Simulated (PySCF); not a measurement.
AlH₆NO, neutral, multiplicity 1. Atoms are numbered in the order given.

```xyz
9

Al     0.6695    -0.2692     0.0000
H      1.4877    -0.1613     1.3659
H      1.4877    -0.1613    -1.3659
O     -0.7890    -1.2122     0.0000
H     -0.8222    -2.1676     0.0000
N     -0.3907     1.4818     0.0000
H     -0.9920     1.4948    -0.8193
H      0.1747     2.3249     0.0000
H     -0.9920     1.4948     0.8193
```
Charge 0, spin multiplicity 1.

Geometry: B3LYP-D3(BJ)/def2-TZVP. The geometry has at least one imaginary mode, so it is a saddle point at that level.

Method: PySCF with r2SCAN/def2-TZVPD.

ESP charges are fitted to the potential on shells at 1.4 to 2.0 van der Waals radii. Atomic charges (e):

```json
[
 {"atom": "Al1", "IAO": "0.82", "ESP fit": "0.85", "meta-Löwdin": "0.63"},
 {"atom": "H2", "IAO": "-0.27", "ESP fit": "-0.35", "meta-Löwdin": "-0.21"},
 {"atom": "H3", "IAO": "-0.27", "ESP fit": "-0.35", "meta-Löwdin": "-0.21"},
 {"atom": "O4", "IAO": "-0.88", "ESP fit": "___", "meta-Löwdin": "-0.84"},
 {"atom": "H5", "IAO": "0.36", "ESP fit": "___", "meta-Löwdin": "0.34"},
 {"atom": "N6", "IAO": "-0.65", "ESP fit": "-0.67", "meta-Löwdin": "-0.51"},
 {"atom": "H7", "IAO": "0.30", "ESP fit": "___", "meta-Löwdin": "0.27"},
 {"atom": "H8", "IAO": "0.30", "ESP fit": "___", "meta-Löwdin": "0.26"},
 {"atom": "H9", "IAO": "0.30", "ESP fit": "___", "meta-Löwdin": "0.27"}
]
```

What belongs in the gaps? (An estimate is asked for; the answer gives what the named calculation found.)


- O4, ESP fit: -0.84
- H5, ESP fit: 0.40
- H7, ESP fit: 0.33
- H8, ESP fit: 0.30
- H9, ESP fit: 0.33
